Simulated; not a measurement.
Fractional charge and spin in the 6s shell of francium: the spin-up occupation runs from 0 to 1 and the spin-down occupation from 0 to 1; the fullest corner is Fr+, [Xe] 4f14 5d10 6p6 6s(up 1, down 1). Calculated with a radial shooting solver on a logarithmic mesh with Libxc functionals: scalar-relativistic Kohn-Sham, SCAN, spin-polarised, spherical densities, finite nucleus; meta-GGA in the generalised Kohn-Sham scheme; Fermi nuclear charge, rms radius of each element as measured or else 0.836 A^(1/3) + 0.57 fm. Energy (eV) minus the two flat planes that join the four corners (they meet along the diagonal where the two added fractions sum to one electron); zero is where a piecewise linear energy would lie.

down \ up       0    0.25     0.5    0.75       1
0           0.000  -1.047  -1.395  -1.047   0.000
0.25       -1.047  -1.309  -0.888   0.222  -0.988
0.5        -1.395  -0.888   0.298  -0.847  -1.316
0.75       -1.047   0.222  -0.847  -1.246  -0.986
1           0.000  -0.988  -1.316  -0.986   0.000

Corners above the fullest one (they belong to Fr2+ and the next ion): (up 1, down 0) 39.637 eV, (up 0, down 1) 39.637 eV, (up 0, down 0) 91.300 eV. With half an added electron in each spin the energy lies 0.298 eV from the planes, and with half an added electron in spin up alone -1.395 eV. The planes are only a guide here: the flat-plane condition holds for ground states with one frontier orbital, while this shell lies below other occupied shells, so the corners above the fullest one are inner-hole states and not the ground states of those ions.

Run times: 15 timed runs behind this needed 0.37 to 0.47 s of wall time each (median 0.45 s), on one thread (processor not recorded).
